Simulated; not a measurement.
Cartesian coordinates (Å):
```xyz
67

N     -3.4086    -3.7014     1.1181
Si    -2.5872    -2.6397    -0.0251
Si    -3.9337    -1.3579    -1.5069
Si    -2.6027     0.1348    -2.7656
Si    -1.3482    -1.3134    -4.1404
Si     0.1128    -2.5743    -2.7840
Si    -1.3356    -3.9554    -1.5321
Si     1.4790    -1.2352    -1.4038
Si     2.8630     0.1246    -2.7453
Si     4.2129     1.5947    -1.4848
Si     2.8433     2.8463    -0.0261
Si     1.6032     4.2068    -1.5029
Si     0.1469     2.8480    -2.7689
Si     1.6258     1.5952    -4.1157
Si    -1.2280     1.4930    -1.4137
Si    -2.5831     2.8629    -0.0535
Si    -1.3397     4.2044     1.4379
Si     0.1089     2.8251     2.6903
Si    -1.3775     1.5717     4.0297
Si    -2.6160     0.1246     2.6377
Si    -3.9634     1.6095     1.3926
Si    -1.2331    -1.2324     1.2928
Si     0.0927    -2.5925     2.6886
Si     1.5768    -1.3540     4.0427
Si     2.8352     0.1036     2.6783
Si     4.1837    -1.3740     1.4262
Si     2.8099    -2.6194    -0.0332
Si     1.5496    -3.9661     1.4418
Si     1.4775     1.4757     1.3222
Si     0.1237     0.1320    -0.0532
H     -3.9377    -4.4912     0.7341
H     -3.9581    -3.2434     1.8531
H     -4.5647    -2.3108    -2.4991
H     -5.0595    -0.6479    -0.8021
H     -3.4719     1.0267    -3.6230
H     -2.3149    -2.2845    -4.7772
H     -0.6259    -0.5903    -5.2433
H      0.9975    -3.4399    -3.6519
H     -2.3117    -4.5752    -2.5072
H     -0.6027    -5.0799    -0.8525
H      3.7372    -0.7591    -3.6058
H      5.3255     0.8852    -0.7638
H      4.8382     2.5680    -2.4570
H      3.7043     3.7120     0.8654
H      0.8817     5.3202    -0.7946
H      2.5859     4.8314    -2.4658
H     -0.7287     3.7171    -3.6425
H      0.9221     0.8830    -5.2377
H      2.6059     2.5688    -4.7278
H     -3.4377     3.7400    -0.9399
H     -2.3208     4.8228     2.4065
H     -0.6121     5.3218     0.7425
H      0.9907     3.6797     3.5722
H     -2.3496     2.5456     4.6540
H     -0.6782     0.8402     5.1419
H     -3.4947    -0.7689     3.4878
H     -5.0781     0.9094     0.6651
H     -4.5864     2.5755     2.3736
H     -0.8071    -3.4398     3.5562
H      0.8787    -0.6292     5.1606
H      2.5485    -2.3309     4.6633
H      3.7085     0.9874     3.5397
H      4.8042    -2.3471     2.4014
H      5.2997    -0.6690     0.7057
H      3.6686    -3.4953    -0.9171
H      0.8279    -5.0782     0.7325
H      2.5278    -4.5915     2.4090
```
Charge 0, multiplicity 1.

Task: Estimate the HOMO–LUMO gap, dipole moment, LUMO, total energy and HOMO that the program with CAM-B3LYP-D3(BJ)/def2-SVP // PBE-D3(BJ)/def2-SVP returns for this input.

Result: 
```json
{
 "HOMO–LUMO gap": "7.27 eV",
 "dipole_moment": "1.64 D",
 "LUMO": "-0.62 eV",
 "total_energy": "-8470.1961 Ha",
 "HOMO": "-7.89 eV"
}
```
